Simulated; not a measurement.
Al2(mu-OMe)2(OH)4 (C2H10Al2O6), SMILES C[O][Al]([OH])[OH].C[O][Al]([OH])[OH] (of the two monomers; the molecule is their bridged dimer), neutral, multiplicity 1. Atoms are numbered in the order given.

```xyz
20

Al     1.3881    -0.1295     0.1359
Al    -1.3921     0.1300    -0.1326
O      0.1209     1.1940    -0.0837
C      0.2140     2.5495     0.3444
H      1.0505     2.6532     1.0519
H      0.3769     3.2101    -0.5214
H     -0.7200     2.8380     0.8507
O      2.0822     0.1078     1.6839
H      3.0088    -0.0800     1.8551
O      2.4602    -0.5109    -1.1441
H      2.2152    -0.5965    -2.0686
O     -0.1249    -1.1936     0.0869
C     -0.2180    -2.5491    -0.3410
H     -1.0543    -2.6529    -1.0485
H      0.7162    -2.8377    -0.8471
H     -0.3810    -3.2096     0.5249
O     -2.4641     0.5115     1.1474
H     -2.2191     0.5973     2.0718
O     -2.0862    -0.1074    -1.6807
H     -3.0128     0.0808    -1.8519
```

Geometry: B3LYP-D3(BJ)/def2-SVP. The isomer is the one that the SMILES or the coordinates give; other isomers of the formula were not compared. Other conformers were not sampled.

Two levels are set side by side: PBE-D3(BJ)/def2-SVP and B3LYP-D3(BJ)/def2-SVP. Each level has its own optimised geometry; the coordinates shown are those of the second. Differences are taken from unrounded values.

```json
[
 {"quantity": "mean bond length (Å)", "B3LYP-D3(BJ)": "1.445"},
 {"quantity": "bond Al1–Al2 (Å)", "B3LYP-D3(BJ)": "2.805"},
 {"quantity": "bond Al1–O3 (Å)", "B3LYP-D3(BJ)": "1.846"},
 {"quantity": "bond Al1–O8 (Å)", "B3LYP-D3(BJ)": "1.713"},
 {"quantity": "bond Al1–O10 (Å)", "B3LYP-D3(BJ)": "1.713"},
 {"quantity": "bond Al1–O12 (Å)", "B3LYP-D3(BJ)": "1.850"},
 {"quantity": "bond Al2–O3 (Å)", "B3LYP-D3(BJ)": "1.850"},
 {"quantity": "bond Al2–O12 (Å)", "B3LYP-D3(BJ)": "1.845"},
 {"quantity": "bond Al2–O17 (Å)", "B3LYP-D3(BJ)": "1.713"},
 {"quantity": "bond Al2–O19 (Å)", "B3LYP-D3(BJ)": "1.713"},
 {"quantity": "bond O3–C4 (Å)", "B3LYP-D3(BJ)": "1.425"},
 {"quantity": "bond O12–C13 (Å)", "B3LYP-D3(BJ)": "1.425"},
 {"quantity": "bond C4–H5 (Å)", "B3LYP-D3(BJ)": "1.100"},
 {"quantity": "bond C4–H6 (Å)", "B3LYP-D3(BJ)": "1.101"},
 {"quantity": "bond C4–H7 (Å)", "B3LYP-D3(BJ)": "1.101"},
 {"quantity": "bond O8–H9 (Å)", "B3LYP-D3(BJ)": "0.961"},
 {"quantity": "bond O10–H11 (Å)", "B3LYP-D3(BJ)": "0.960"}
]
```

Task: What does PBE-D3(BJ) give, and how far is it from B3LYP-D3(BJ)? (Estimate from the structure and the level; the computed values follow.)

Result: 
```json
[
 {"quantity": "mean bond length (Å)", "PBE-D3(BJ)": "1.456", "PBE-D3(BJ) minus B3LYP-D3(BJ)": "0.011"},
 {"quantity": "bond Al1–Al2 (Å)", "PBE-D3(BJ)": "2.826", "PBE-D3(BJ) minus B3LYP-D3(BJ)": "0.020"},
 {"quantity": "bond Al1–O3 (Å)", "PBE-D3(BJ)": "1.859", "PBE-D3(BJ) minus B3LYP-D3(BJ)": "0.013"},
 {"quantity": "bond Al1–O8 (Å)", "PBE-D3(BJ)": "1.726", "PBE-D3(BJ) minus B3LYP-D3(BJ)": "0.013"},
 {"quantity": "bond Al1–O10 (Å)", "PBE-D3(BJ)": "1.726", "PBE-D3(BJ) minus B3LYP-D3(BJ)": "0.014"},
 {"quantity": "bond Al1–O12 (Å)", "PBE-D3(BJ)": "1.864", "PBE-D3(BJ) minus B3LYP-D3(BJ)": "0.014"},
 {"quantity": "bond Al2–O3 (Å)", "PBE-D3(BJ)": "1.864", "PBE-D3(BJ) minus B3LYP-D3(BJ)": "0.014"},
 {"quantity": "bond Al2–O12 (Å)", "PBE-D3(BJ)": "1.859", "PBE-D3(BJ) minus B3LYP-D3(BJ)": "0.013"},
 {"quantity": "bond Al2–O17 (Å)", "PBE-D3(BJ)": "1.726", "PBE-D3(BJ) minus B3LYP-D3(BJ)": "0.014"},
 {"quantity": "bond Al2–O19 (Å)", "PBE-D3(BJ)": "1.726", "PBE-D3(BJ) minus B3LYP-D3(BJ)": "0.013"},
 {"quantity": "bond O3–C4 (Å)", "PBE-D3(BJ)": "1.430", "PBE-D3(BJ) minus B3LYP-D3(BJ)": "0.005"},
 {"quantity": "bond O12–C13 (Å)", "PBE-D3(BJ)": "1.430", "PBE-D3(BJ) minus B3LYP-D3(BJ)": "0.005"},
 {"quantity": "bond C4–H5 (Å)", "PBE-D3(BJ)": "1.109", "PBE-D3(BJ) minus B3LYP-D3(BJ)": "0.009"},
 {"quantity": "bond C4–H6 (Å)", "PBE-D3(BJ)": "1.109", "PBE-D3(BJ) minus B3LYP-D3(BJ)": "0.008"},
 {"quantity": "bond C4–H7 (Å)", "PBE-D3(BJ)": "1.109", "PBE-D3(BJ) minus B3LYP-D3(BJ)": "0.009"},
 {"quantity": "bond O8–H9 (Å)", "PBE-D3(BJ)": "0.969", "PBE-D3(BJ) minus B3LYP-D3(BJ)": "0.008"},
 {"quantity": "bond O10–H11 (Å)", "PBE-D3(BJ)": "0.969", "PBE-D3(BJ) minus B3LYP-D3(BJ)": "0.009"}
]
```

GGA bonds tend to be longer and softer than those of functionals with exact exchange. Differences between two approximate levels are no errors against the true value.
